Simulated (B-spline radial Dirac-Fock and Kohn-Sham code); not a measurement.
# Diagram lines of Fm⁶⁵⁺

System: Fm⁶⁵⁺, 1s2 2s2 2p6 3s2 3p6 3d10 4s2 4p5.

Input file task.json (cfg lists n, l and occupation; rrms is the nuclear radius in fm):

```json
{"items": [{
  "Z": 100,
  "q": 65,
  "cfg": [[1, 0, 2], [2, 0, 2], [2, 1, 6], [3, 0, 2], [3, 1, 6], [3, 2, 10], [4, 0, 2], [4, 1, 5]],
  "A": 257,
  "rrms": 5.8852,
  "do": ["binding"]
}]}
```

Launch: `python xray_run.py task.json out`

These are calculated numbers from a radial B-spline solver; the model is Dirac-Fock energy differences between relaxed states, corrected for Breit and QED terms. A line energy is the difference of two single-hole energies; the list is a selection of electric-dipole transitions between resolved j subshells. Electron correlation is not included.

```csv
line,energy (eV),wavelength (Å)
Kβ3 (K-M2),135343.4,0.091607
Kα2 (K-L2),115304.1,0.10753
Lγ5 (L2-N1),25406.0,0.48801
Lβ1 (L2-M4),22077.2,0.56159
Lβ4 (L1-M2),20970.8,0.59122
Lη (L2-M1),19628.2,0.63166
```
